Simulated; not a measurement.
Reactions of `O[SiH]([SiH3])Cl`.

Computed with an electronic-structure code on PBE0-D4/def2-TZVP structures; ΔE is electronic, products minus reactants. CCSD(T)/CBS is the MP2 limit (def2-TZVPP, def2-QZVPP) plus CCSD(T) − MP2 in def2-TZVPP, frozen cores. This one scheme is used for every species. def2 core potentials past Kr. For Br, Ge, Sn outer-core shells are correlated without core-valence functions, which leaves a few kJ/mol of doubt a bond. Scalar relativity is left out up to krypton. Each species was taken in one conformer, which may not be the lowest.

```
                                                                                     reaction  CCSD(T)/CBS(def2) (kJ/mol)
                            `O[SiH]([SiH3])Cl` + `BC(=C)SC` → `B[SiH]([SiH3])Cl` + `C=C(O)SC`                         199
`O[SiH]([SiH3])Cl` + `O[SiH2][CH2][GeH2][OH]` → `[OH][GeH2][CH2][SiH](O)Cl` + `O[SiH2][SiH3]`                           0
`O[SiH]([SiH3])Cl` + `[CH3][Ge]([F])([F])[F]` → `O[SiH](F)[SiH3]` + `[CH3][Ge]([F])([F])[Cl]`                           ?
          `O[SiH]([SiH3])Cl` + `[OH][GeH2][C]1=CN1` → `O[SiH](Cl)C1=CN1` + `[OH][GeH2][SiH3]`                           ?
                        `O[SiH]([SiH3])Cl` + `C=C[SiH2]O` → `C=C[Si@H](O)[Si@@H](O)Cl` + SiH₄                           4
         `O[SiH]([SiH3])Cl` + `O[SiH](O)S[SiH2]Cl` → `O[SiH2][SiH](O)Cl` + `O[SiH2]S[SiH2]Cl`                          34
         `O[SiH]([SiH3])Cl` + `[CH3][SnH]([OH])[SH]` → `C[SiH2][SiH](O)Cl` + `[OH][SnH2][SH]`                           0
                                         `O[SiH]([SiH3])Cl` + `BC` → `CB[SiH](O)[SiH3]` + HCl                         127
                                             `O[SiH]([SiH3])Cl` + HBr → `O[SiH](Cl)Br` + SiH₄                        -107
                                      `O[SiH]([SiH3])Cl` + `C=N` → `C=N[SiH]([SiH3])Cl` + H₂O                           ?
```

Problem. Fill in the missing values. (Best estimate.)

Solution. The program gave: `O[SiH]([SiH3])Cl` + `[CH3][Ge]([F])([F])[F]` → `O[SiH](F)[SiH3]` + `[CH3][Ge]([F])([F])[Cl]`: -44.7 kJ/mol; `O[SiH]([SiH3])Cl` + `[OH][GeH2][C]1=CN1` → `O[SiH](Cl)C1=CN1` + `[OH][GeH2][SiH3]`: -35.4 kJ/mol; `O[SiH]([SiH3])Cl` + `C=N` → `C=N[SiH]([SiH3])Cl` + H₂O: +44.3 kJ/mol.

Largest T1 diagnostic: 0.013, for `[OH][SnH2][SH]`.

Wall times of runs on species here (2 to 14 atoms): PBE0-D4/def2-TZVPP single point (30 runs), 0.2 to 15 s each on 2 to 4 threads, plus one NVIDIA H100 GPU for 3 of the runs; MP2/def2-QZVPP single point (24 runs), 3.9 to 41 s each on 2 to 4 threads, plus one NVIDIA H100 GPU for 5 of the runs; PBE0-D4/def2-TZVP relaxation (30 runs), 0.65 s to 7.6 min each on 2 to 4 threads, plus one NVIDIA H100 GPU for 5 of the runs; PBE0-D4/def2-TZVP vibrational analysis (19 runs), 0.8 s to 5 min each on 2 to 4 threads, plus one NVIDIA H100 GPU for one of the runs. They ran on various AMD EPYC, Arm Neoverse and Intel Xeon processors (where recorded). Some hosts and some GPUs were shared, and the program was a development build.
